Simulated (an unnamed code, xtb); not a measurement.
Breaking the C3–H4 bond in CH5BSe (SMILES CB[SeH]) (multiplicity 1 held, fragments rigid). Energies count from the point at 1.096 Å.
Geometry at that point (charge 0, multiplicity 1):
```xyz
8

B     -0.153    -0.553     1.063
H     -1.132    -0.589     1.735
C      1.169    -1.264     1.482
H      0.979    -2.333     1.632
H      1.494    -0.888     2.458
H      2.000    -1.161     0.783
Se    -0.234     0.425    -0.598
H     -1.635     0.865    -0.493
```

| level | energy at R = 3.507 Å (eV) | cost |
|---|---|---|
| GFN2-xTB | 5.373 | - |
| R-HF/cc-pVDZ | 7.938 | - |
| U-HF/cc-pVDZ | 3.720 | - |
| R-MP2/cc-pVDZ | 6.126 | - |
| U-MP2/cc-pVDZ | 4.642 | - |
| R-SCS-MP2/cc-pVDZ | 5.813 | - |
| U-SCS-MP2/cc-pVDZ | 4.681 | - |
| R-CCSD/cc-pVDZ | 5.198 | - |
| U-CCSD/cc-pVDZ | 4.620 | - |
| R-CCSD(T)/cc-pVDZ | 4.220 | - |
| U-CCSD(T)/cc-pVDZ | 4.640 | - |
| CASSCF(2,2)/cc-pVDZ | 4.205 | - |
| SC-NEVPT2 on CASSCF(2,2)/cc-pVDZ | 4.587 | ×1 |
| FIC-NEVPT4(SD) on CASSCF(2,2)/cc-pVDZ | 4.615 | ×1 |
| FIC-MRCISD on CASSCF(2,2)/cc-pVDZ | 4.570 | - |
| FIC-MRCISD+Q on CASSCF(2,2)/cc-pVDZ | 4.617 | ×1 |

The rows run from 3.720 (U-HF/cc-pVDZ) to 7.938 eV (R-HF/cc-pVDZ). In cc-pVDZ the value moves U-HF 3.720, U-MP2 4.642, U-CCSD 4.620, U-CCSD(T) 4.640, a shift of 0.920 from U-HF to U-CCSD(T). At this distance one closed-shell determinant no longer describes the bond, so R-CCSD (5.198 eV) ends too high and R-CCSD(T) (4.220 eV) too low beside U-CCSD(T) (4.640 eV) and FIC-MRCISD+Q (4.617 eV): this is a failure of restricted coupled cluster, not the bond's true energy.

Restricted levels (R-, RO-) in cc, def2 and unpolarised 6-31G sets keep to the state of the molecule at rest. Unrestricted levels (U-) break spin symmetry where that is lower. Active spaces are followed from a long bond inwards. Levels need not reach the same state.

Frozen-core correlation. Filled d and f shells under p-block atoms count as core.

Doubts at one or more of the structures used: a restricted determinant that unrestricted orbitals would lower (R-HF/cc-pVDZ, R-MP2/cc-pVDZ, R-SCS-MP2/cc-pVDZ, R-CCSD/cc-pVDZ, R-CCSD(T)/cc-pVDZ); a spin-contaminated determinant (U-HF/cc-pVDZ, U-MP2/cc-pVDZ, U-SCS-MP2/cc-pVDZ, U-CCSD/cc-pVDZ, U-CCSD(T)/cc-pVDZ); other coupled-cluster roots lie near (R-CCSD/cc-pVDZ, R-CCSD(T)/cc-pVDZ); T1 above 0.05 (R-CCSD/cc-pVDZ, R-CCSD(T)/cc-pVDZ).

The values were computed with the unnamed code; xtb for the GFN methods. Each number belongs to the level named beside it. The GFN methods have no spin term and hold the electronic entropy of 300 K.

Costs are rough ratios of core time to FIC-NEVPT4(SD) on CASSCF(2,2)/cc-pVDZ (about 6 s over the structures, on one shared machine); a dash marks a level with no comparable run of its own.
